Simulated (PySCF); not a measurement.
Computed IR spectrum (relative IR intensity) of a molecule C4H7NS. Coordinates come from a PBE-D3(BJ)/def2-SVP optimisation. The values are those of a single conformer. These are PBE-D3(BJ)/def2-SVP (PySCF) values and carry that method's errors. Frequencies are harmonic and unscaled.

```tsv
ν (cm⁻¹)	relative intensity
282	5.8
377	15
432	21
574	13
595	99
705	3.5
730	19
858	6.2
939	5.4
975	9.4
1186	42
1251	3.7
1389	2.8
1405	8.1
1442	12
1565	20
1997	100
2971	12
3017	6.1
3039	6.3
3071	2.9
3466	4.1
3579	4.3
```

Problem. Which molecule gave these data?
A) CSC=C=CN
B) N#CCCCS
C) C=C/N=C/CS
D) CC1=NCCS1

Solution. A, CSC=C=CN
